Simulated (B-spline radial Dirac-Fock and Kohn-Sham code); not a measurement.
**Ds: input and output of one calculation**

ΔSCF core binding energies without Breit or QED terms, calculated with an atomic code on a B-spline grid. Keys: rel is the Hamiltonian (dirac, or spin-free x2c and nr, where L3 and M5 stand for the whole 2p and 3d shells), method is hf or an exchange,correlation pair (spin-unpolarised, also for the hole states), nuc the nuclear model, radius_factor scales its radius, rmax is the box in bohr, h the logarithmic mesh step, order the B-spline order, points the quadrature points per cell, c_factor scales the speed of light, and damp, ndamp, maxit and tol steer the iteration. The run stops when the commutator error falls below 10·tol·max(1, Z/10), or the numerical noise floor, and the energy has settled to about 1e-8 Ha; the virial ratio is −V/T.

Input (task.json):

```json
{"items": [{"Z": 110, "q": 0, "cfg": [[1, 0, 2], [2, 0, 2], [2, 1, 6], [3, 0, 2], [3, 1, 6], [3, 2, 10], [4, 0, 2], [4, 1, 6], [4, 2, 10], [4, 3, 14], [5, 0, 2], [5, 1, 6], [5, 2, 10], [5, 3, 14], [6, 0, 2], [6, 1, 6], [6, 2, 9], [7, 0, 1]], "A": 282, "rrms": 6.0522, "do": "settings", "holes": ["K", "L3", "M5"],
  "settings": [{"rel": "dirac", "method": "hf", "nuc": "fermi", "radius_factor": 1.0, "rmax": 45.0, "h": 0.3, "order": 7, "points": 10, "c_factor": 1.0, "maxit": 60, "damp": 0.5, "ndamp": 3, "tol": 1e-08}]}]}
```

Command: `python xray2_run.py task.json out`

Ground-state iterations:

```
iter   energy (Ha)        error
   1   -45028.89933124  7.90e+00
   2   -45034.64504255  5.30e-01
   3   -45036.25340797  1.63e-01
   4   -45036.28943683  7.09e-02
   5   -45036.29339198  1.27e-02
   6   -45036.29373169  2.02e-03
   7   -45036.29375074  3.48e-04
   8   -45036.29375198  7.03e-05
   9   -45036.29375212  3.06e-05
  10   -45036.29375214  8.42e-07
```

The ground state converged in 10 iterations, with total energy -45036.29375 Ha, virial ratio 1.71575 and highest orbital energy -9.01 eV. ΔSCF binding energies: K (1s) 183100.9 eV, L3 (2p3/2) 26197.7 eV, M5 (3d5/2) 5891.4 eV.
